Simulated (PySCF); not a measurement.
Isomers of C7H9Cl3Zr (singlet state), from PBE0-D3(BJ)/def2-SVP geometry optimisation, gas phase, def2 core potentials past Kr (PySCF). One conformer each, no zero-point energy, no frequencies.

Task: Which isomer lies lower at this level?
A. Zr(C5H4Et)Cl3 (`CC[c-]12->[Zr+]345([Cl])([Cl])([Cl])<-[cH]([cH]->3[cH]->41)[cH]->52`): A = 771.2, B = 457.2, C = 440.6 MHz, dipole 4.65 D
B. Zr(1,3-C5H3Me2)Cl3, `C[c]12->[Zr+]345([Cl])([Cl])([Cl])<-[cH]1[cH]->3[c-]->4(C)[cH]->52`: A = 619.5, B = 611.8, C = 497.8 MHz, dipole 4.81 D

Result: B. That is `C[c]12->[Zr+]345([Cl])([Cl])([Cl])<-[cH]1[cH]->3[c-]->4(C)[cH]->52` (Zr(1,3-C5H3Me2)Cl3), 4.9 kcal/mol below the other.

```json
{"SMILES": "C[c]12->[Zr+]345([Cl])([Cl])([Cl])<-[cH]1[cH]->3[c-]->4(C)[cH]->52", "mapped SMILES": "–", "E (Eh)": "-1698.72928", "relative (kcal/mol)": "0.0", "relative (kJ/mol)": "0.0", "dipole (D)": "4.81"}
{"SMILES": "CC[c-]12->[Zr+]345([Cl])([Cl])([Cl])<-[cH]([cH]->3[cH]->41)[cH]->52", "mapped SMILES": "–", "E (Eh)": "-1698.72154", "relative (kcal/mol)": "4.9", "relative (kJ/mol)": "20.3", "dipole (D)": "4.65"}
```

Of two timed runs behind this (PBE0-D3(BJ)/def2-SVP geometry optimisation; inputs of 20 atoms), the shorter took 6.2 min of wall time and the longer 23 min, on one thread of Arm Neoverse N1 or Arm Neoverse V2. The hosts were shared with other jobs, which can slow a run.
